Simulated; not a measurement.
The structure below was handed to an optimiser as a first guess. [H6NSi2]− (intended: bonds 6 H–Si, 2 N–Si), bond Si1-H6 stretched by 0.5 A.

```xyz
9

Si     1.5314    -0.1774    -0.0293
N     -0.0103    -0.1973    -0.6622
Si    -1.5541     0.1905    -0.1682
H      2.4269    -0.9571    -0.9353
H      2.2085     1.1595     0.1008
H      1.8665    -0.9691     1.7783
H     -2.1594    -0.6464     0.9248
H     -2.4766     0.0134    -1.3276
H     -1.8330     1.5841     0.3185
```
Charge -1, spin multiplicity 1.

The numbers are results of PBE0-D3(BJ)/def2-TZVPD, restricted, not measurements.

After 13 energy evaluations the energy has fallen by 0.90 eV and the intended bonds are there. Against the start: Newly counted as bonds: Si1–H6 (2.00 → 1.52 Å). The end point (Cs): minimum.

Final geometry:
Bond lengths (Å): Si1–N2 1.644, Si1–H4 1.513, Si1–H5 1.521, Si1–H6 1.521, N2–Si3 1.644, Si3–H7 1.521, Si3–H8 1.513, Si3–H9 1.521; angles (°): N2–Si1–H4 113.3, N2–Si1–H5 117.3, N2–Si1–H6 117.3, H4–Si1–H5 102.5, H4–Si1–H6 102.5, H5–Si1–H6 101.9, Si1–N2–Si3 140.2, N2–Si3–H7 117.3, N2–Si3–H8 113.3, N2–Si3–H9 117.3, H7–Si3–H8 102.5, H7–Si3–H9 101.9, H8–Si3–H9 102.5.

Bonds are judged by distance (1.2 times the sum of covalent radii, 1.32 for bridging hydrogen, 1.5 where pieces are held stiffly; atoms across a flat four-ring of two O, N, S or halogen bridges, and doubly bridged s-block atoms, are not joined).
